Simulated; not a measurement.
Zn IV, configuration [Ar] 3d9 (the NIST ground configuration).

Calculated with a radial shooting solver on a logarithmic mesh with Libxc functionals: Dirac Kohn-Sham, PBEsol, spin-unpolarised, spherical densities, finite nucleus; open shells fill j = l - 1/2 first; Fermi nuclear charge, rms radius 3.9283 fm.

Energy parts (hartree):
| part | energy |
|---|---|
| total | -1792.13632 |
| kinetic | 1825.33458 |
| electron-nucleus | -4284.07712 |
| Hartree | 735.61687 |
| exchange-correlation | -69.01065 |

Orbitals (lengths in bohr, moments of r in powers of bohr; <r^-3> diverges for s and p1/2):
\begin{tabular}{lrrrr}
orbital & occ. & eigenvalue (hartree) & <r^-3> & small-component weight \\ \hline
1s1/2 & 2 & -351.2146 & - & 1.17e-02 \\
2s1/2 & 2 & -44.07358 & - & 2.23e-03 \\
2p1/2 & 2 & -39.01075 & - & 2.22e-03 \\
2p3/2 & 4 & -38.13467 & 768.6 & 2.18e-03 \\
3s1/2 & 2 & -6.27161 & - & 5.03e-04 \\
3p1/2 & 2 & -4.66429 & - & 4.56e-04 \\
3p3/2 & 4 & -4.54993 & 101.1 & 4.45e-04 \\
3d3/2 & 4 & -1.87085 & 10.63 & 3.24e-04 \\
3d5/2 & 5 & -1.85631 & 10.37 & 3.21e-04 \\
4s1/2 & 0 & -1.29645 & - & 7.65e-05 \\
4p1/2 & 0 & -0.97549 & - & 5.89e-05 \\
4p3/2 & 0 & -0.96499 & 9.373 & 5.81e-05 \\
\end{tabular}

The highest occupied level is 3d5/2 at -50.513 eV. Summed over all electrons, <r^2> = 12.73 bohr^2, which gives a Langevin (diamagnetic) susceptibility term of -10.1 x 10^-6 cm^3/mol. The density falls to 0.001 e/bohr^3 at r = 2.61 bohr.

Timing: the calculation behind this needed 0.1 s on one thread (processor not recorded).
